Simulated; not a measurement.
Pt III, configuration [Xe] 4f14 5d7 5f1 (not the ground configuration).

Calculated with a radial shooting solver on a logarithmic mesh with Libxc functionals: scalar-relativistic Kohn-Sham, exchange-only B88, spin-polarised, spherical densities, finite nucleus; open shells are filled with parallel spins first (spin-orbit coupling, left out, can overturn this in heavy ions); Fermi nuclear charge, rms radius 5.427 fm.

Energy parts (hartree):
| part | energy |
|---|---|
| total | -18404.6678 |
| kinetic | 20520.6990 |
| electron-nucleus | -45653.4643 |
| Hartree | 7078.0940 |
| exchange | -349.9965 |

Orbitals (lengths in bohr, moments of r in powers of bohr; r(max) is where P^2 peaks):
orbital	occ.	eigenvalue (hartree)	<r^2>	<r^4>	<1/r>	r(max)
1s up	1	-2882.352	0.0004062	4.520e-07	93.91	0.01062
1s down	1	-2882.352	0.0004062	4.520e-07	93.91	0.01062
2s up	1	-507.2601	0.006203	0.00006658	22.01	0.06123
2s down	1	-507.2520	0.006203	0.00006658	22.01	0.06123
2p up	3	-439.9136	0.005201	0.00005363	19.67	0.05058
2p down	3	-439.9070	0.005201	0.00005363	19.67	0.05058
3s up	1	-119.9412	0.04005	0.002415	8.160	0.1726
3s down	1	-119.9382	0.04005	0.002415	8.160	0.1726
3p up	3	-100.3196	0.04106	0.002641	7.465	0.1717
3p down	3	-100.3163	0.04105	0.002641	7.465	0.1717
3d up	5	-78.99981	0.03401	0.002031	7.032	0.1398
3d down	5	-78.99400	0.03401	0.002031	7.032	0.1398
4s up	1	-26.58136	0.1945	0.05466	3.492	0.3898
4s down	1	-26.57319	0.1945	0.05465	3.492	0.3898
4p up	3	-20.14356	0.2220	0.07305	3.158	0.4099
4p down	3	-20.13584	0.2220	0.07299	3.157	0.4100
4d up	5	-12.31517	0.2535	0.1024	2.826	0.4180
4d down	5	-12.30609	0.2533	0.1021	2.826	0.4181
4f up	7	-3.61769	0.3252	0.2219	2.388	0.3849
4f down	7	-3.60371	0.3225	0.2165	2.393	0.3848
5s up	1	-4.79752	1.014	1.491	1.419	0.8692
5s down	1	-4.73394	1.005	1.466	1.427	0.8665
5p up	3	-3.10866	1.354	2.754	1.208	0.9769
5p down	3	-3.02903	1.342	2.710	1.216	0.9725
5d up	5	-1.20572	2.602	11.47	0.8661	1.231
5d down	2	-1.11183	2.625	11.83	0.8669	1.225
5f up	1	-0.23343	31.07	1532	0.2287	4.689
6s up	0	-0.98589	6.296	58.19	0.5389	2.118
6s down	0	-0.90965	6.420	60.37	0.5311	2.136
6p up	0	-0.66096	9.944	147.6	0.4254	2.614
6p down	0	-0.59396	10.01	148.8	0.4212	2.640
6d up	0	-0.34676	24.00	839.6	0.2714	4.194

The highest occupied level is 5f up at -6.352 eV. The configuration is held as typed, so some empty levels lie below it. The density falls to 0.001 e/bohr^3 at r = 4.20 bohr. Spin moment in Bohr magnetons: 4. Summed over all electrons, <r^2> = 68.93 bohr^2, which gives a Langevin (diamagnetic) susceptibility term of -54.6 x 10^-6 cm^3/mol.

Time and hardware: the run behind this took 0.38 s of wall time on one thread (processor not recorded).
